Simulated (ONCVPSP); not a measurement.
## PBE ONCV dataset for einsteinium, scalar-relativistic all-electron reference.

Input for ONCVPSP 4.0.1:

```
# ATOM AND REFERENCE CONFIGURATION
# atsym  z   nc   nv     iexc    psfile
  Es 99.00   13    5        4      upf
#
#   n    l    f
    1    0    2.00
    2    0    2.00
    2    1    6.00
    3    0    2.00
    3    1    6.00
    3    2   10.00
    4    0    2.00
    4    1    6.00
    4    2   10.00
    4    3   14.00
    5    0    2.00
    5    1    6.00
    5    2   10.00
    5    3   11.00
    6    0    2.00
    6    1    6.00
    6    2    0.50
    7    0    1.50
#
# PSEUDOPOTENTIAL AND OPTIMIZATION
# lmax
    3
#
#   l,   rc,      ep,       ncon, nbas, qcut
    0    1.80    0.00    5    9    8.10
    1    2.70    0.00    4    8    4.40
    2    3.20    0.00    4    7    2.90
    3    1.15    0.00    4    9   15.80
#
# LOCAL POTENTIAL
# lloc, lpopt,  rc(5),   dvloc0
    4    5    0.95   -1.00
#
# VANDERBILT-KLEINMAN-BYLANDER PROJECTORs
# l, nproj, debl
    0    2    1.10
    1    2    2.80
    2    1    1.10
    3    3    3.00
#
# MODEL CORE CHARGE
# icmod, fcfact, rcfact
    0    0.00    0.00
#
# LOG DERIVATIVE ANALYSIS
# epsh1, epsh2, depsh
   -4.00    5.00    0.02
#
# OUTPUT GRID
# rlmax, drl
    6.00    0.01
#
# TEST CONFIGURATIONS
# ncnf
    4
# nvcnf
#   n    l    f
    5
    5    3   11.00
    6    0    2.00
    6    1    6.00
    6    2    0.00
    7    0    2.00
#
    5
    5    3   11.00
    6    0    2.00
    6    1    6.00
    6    2    0.00
    7    0    1.00
#
    5
    5    3   11.00
    6    0    2.00
    6    1    6.00
    6    2    0.00
    7    0    0.00
#
    5
    5    3   12.00
    6    0    2.00
    6    1    6.00
    6    2    0.00
    7    0    0.00
#
```

Command:

```bash
oncvpsp.x < Es.dat > Es.out
```

Resulting log (shortened: citation, most of the input echo, consistency checks and plot data are left out):

```
ONCVPSP  (Optimized Norm-Conservinng Vanderbilt PSeudopotential)
scalar-relativistic version 4.0.1

#   n    l    f        energy (Ha)
    1    0    2.00    -5.1219746E+03
    2    0    2.00    -9.8559168E+02
    2    1    6.00    -7.9381645E+02
    3    0    2.00    -2.5450580E+02
    3    1    6.00    -2.0223467E+02
    3    2   10.00    -1.6236262E+02
    4    0    2.00    -6.7506394E+01
    4    1    6.00    -5.0510508E+01
    4    2   10.00    -3.5323046E+01
    4    3   14.00    -1.9865469E+01
    5    0    2.00    -1.5422192E+01
    5    1    6.00    -1.0000033E+01
    5    2   10.00    -4.8313994E+00
    5    3   11.00    -1.6601720E-01
    6    0    2.00    -2.1364710E+00
    6    1    6.00    -9.0108259E-01
    6    2    0.50    -2.5381041E-02
    7    0    1.50    -1.4947179E-01

Reference configufation results
  iterations    41
  all-electron total energy (Ha)   -3.38309617D+04

Begin loop to  construct optimized pseudo wave functions
and semi-local pseudopoentials for all angular momenta

Calculating optimized projector #   1

 for l=   0

    Fraction of norm inside rc  0.897802
    Optimizing pswf for qcut=   8.10 a_B^-1,  ecut=  32.78 Ha
    Residual kinetic energy error=  1.28D-06 Ha
 ERROR pspot:  first pseudo wave function has node,          program will stop
 ERROR pspot: try changing psp parameters for this l
```

The run stopped because the optimised pseudo-wave of the first projector has a node, so the radial equation cannot be inverted for a potential.

The run took about 0.26 s on one core of a shared server CPU.
